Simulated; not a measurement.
Reaction (cleavage of the Al–B bond): `C[BH][Al]([OH])[F]` + H–F → `[OH][Al]([F])[F]` + `BC`

Isolated molecules relaxed with PBE0-D4/def2-TZVP; ΔE leaves out vibrations. CBS: MP2 limit from def2 TZ/QZ plus the TZ coupled-cluster correction, frozen cores. This one scheme is used for every species. DFT in def2-TZVPP. One conformer a species, not always the lowest.

```
  level  ΔE (kJ/mol)
 PBE-D4       -179.5
ωB97X-V       -198.8
```

(1) What does CCSD(T)/CBS give? (Estimate.)

Largest T1 diagnostic among the species: 0.013.

## Answers

(1) The program gave: -199.6 kJ/mol. The listed levels differ from it by 20.1, 0.8 kJ/mol.

In def2-TZVPP, CCSD(T) changes the Hartree–Fock value by +24.9 kJ/mol (the triples alone add +3.6 kJ/mol) and MP2 changes it by +16.0 kJ/mol. From BLYP to BHLYP (50 % exact exchange), in def2-TZVPP and without D4, ΔE moves by −11.7 kJ/mol. The D4 term adds +4.9 kJ/mol with B3LYP and +3.0 kJ/mol with PBE0; it sums over pairs of atoms, weighted by their polarisabilities, and B3LYP, whose exchange is more repulsive, gets the larger term.

B3LYP here is the variant with VWN-RPA as its local correlation; programs differ in this.

CCSD(T)/CBS has its own doubt, a few kJ/mol and more with outer-core shells, so smaller differences from it don't rank the levels.

Wall-clock times of runs on species here (2 to 10 atoms): PBE0-D4/def2-TZVPP single point (4 runs), 0.15 to 2.3 s each; PBE0-D4/def2-TZVP vibrational analysis (4 runs), 1.2 s to 1.9 min each. They ran on 2 to 4 threads of AMD EPYC 7R13 or Arm Neoverse V1 (where recorded). Some hosts were shared, and the program was a development build.
